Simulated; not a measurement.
Relaxation of CH$_{7}$BClN (11 atoms, charge 0, multiplicity 1), to a largest force component of 0.03 eV/Å in at most 50 steps.

All numbers below come from an electronic-structure code, RKS B3LYP-D4/6-31G*.

```xyz
11
Properties=species:S:1:pos:R:3
B 0.002 -0.224 -0.022
H -0.083 -0.501 1.133
C 1.361 -0.015 -0.763
H 1.723 -1.012 -1.060
H 1.279 0.577 -1.680
H 2.137 0.412 -0.117
Cl -1.519 -0.309 -0.942
N -0.264 2.239 1.173
H -1.048 2.261 0.526
H 0.593 2.380 0.645
H -0.232 1.300 1.610
```

Where does it end, and by what steps?

The forces met the threshold. After 7 steps the energy has fallen by 0.072 eV; H11 moved furthest, 0.37 Å.

```tsv
step	energy less start (eV)	largest force component (eV/Å)	accepted
0	0.0000	0.931	yes
1	-0.0540	0.488	yes
2	0.0149	1.273	no
3	-0.0637	0.382	yes
4	-0.0687	0.144	yes
5	-0.0512	0.314	no
6	-0.0713	0.053	yes
7	-0.0717	0.024	yes
```

```xyz
11
Properties=species:S:1:pos:R:3
B 0.005 -0.311 -0.045
H -0.082 -0.702 1.079
C 1.362 -0.020 -0.759
H 1.728 -0.984 -1.150
H 1.280 0.654 -1.619
H 2.136 0.345 -0.074
Cl -1.516 -0.311 -0.971
N -0.264 2.344 1.127
H -1.058 2.172 0.517
H 0.585 2.314 0.571
H -0.227 1.607 1.825
```

The run took 34 s on 1 thread of Arm Neoverse V1 (shared host), peak memory 0.15 GiB.
